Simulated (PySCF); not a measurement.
AlCl3H2O, neutral, multiplicity 1. Atoms are numbered in the order given.

```xyz
7

Al     0.0266    -0.0548     0.0000
Cl     0.1679    -2.1548     0.0000
Cl     0.4765     0.9593     1.8149
Cl     0.4765     0.9593    -1.8149
O     -1.8935     0.3685     0.0000
H     -2.1267     0.8910    -0.7878
H     -2.1267     0.8910     0.7878
```
Charge 0, spin multiplicity 1.

Geometry optimised at B3LYP-D3(BJ)/def2-SVP. The structure was generated by enumeration; whether it is a known compound was not checked.

Method: KT2/pcSseg-1 in PySCF.

GIAO shieldings, no solvent; atoms alike by connectivity are averaged. δ = σ(ref) − σ: ³⁵Cl against HCl (σ = 945.4 ppm); ¹⁷O against H2O (σ = 330.4 ppm); ¹H against TMS (σ = 31.47 ppm), references at their B3LYP-D3(BJ)/def2-TZVP geometries, non-relativistic (without spin–orbit terms, shifts of atoms bonded to Cl or Br come out too high).

Computed chemical shifts:
```json
[
 {"nucleus": "³⁵Cl", "atoms": "Cl2, Cl3, Cl4", "count": "3", "δ (ppm)": "20.8"},
 {"nucleus": "¹⁷O", "atoms": "O5", "count": "1", "δ (ppm)": "70.2"},
 {"nucleus": "¹H", "atoms": "H6, H7", "count": "2", "δ (ppm)": "3.61"}
]
```
